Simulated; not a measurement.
The input (input.yaml):

```yaml
crystal:
  periodic: [false, false, false]
  atoms:
    - { symbol: "N", position_ang: [-0.593243, 1.249936, -0.911654] }
    - { symbol: B, position_ang: [0.142474, 0.281953, -0.280774] }
    - { symbol: B, position_ang: [1.203783, -0.820818, 0.03368] }
    - { symbol: C, position_ang: [-0.086364, -0.817656, 0.845127] }
    - { symbol: H, position_ang: [-0.353424, 1.635089, -1.844846] }
    - { symbol: H, position_ang: [-1.453691, 1.686036, -0.526761] }
    - { symbol: H, position_ang: [2.30921, -1.114424, 0.26213] }
    - { symbol: H, position_ang: [-1.002984, -1.295605, 0.466538] }
    - { symbol: H, position_ang: [-0.07716, -0.850711, 1.93946] }
basis:
  gaussian: { orbitals: STO-3G }
hamiltonian:
  xc: pbe0
md:
  timestep: 0.5
  n_steps: 170
  ensemble: nvt_nose_hoover
  temperature: 400.0
  initial_velocities: maxwell_boltzmann
  seed: 23172
  nose_hoover: { tau: 300.0, chain_length: 3 }
  masses: [{ species: H, mass: 10.0 }]
```

Launched with:

```bash
$ dft run input.yaml --threads 1 --pin off --max-ram 2048MiB --backend cpu --events-out ev --progress --plain --runs-dir out
```

Hardware: 1 thread of Intel(R) Xeon(R) Platinum 8259CL CPU @ 2.50GHz (Skylake/Cascade Lake), on a shared host.

Roughly how long does this run take, and how much memory?

5.7 min, with a peak of 0.1 GiB, for 171 ionic steps.
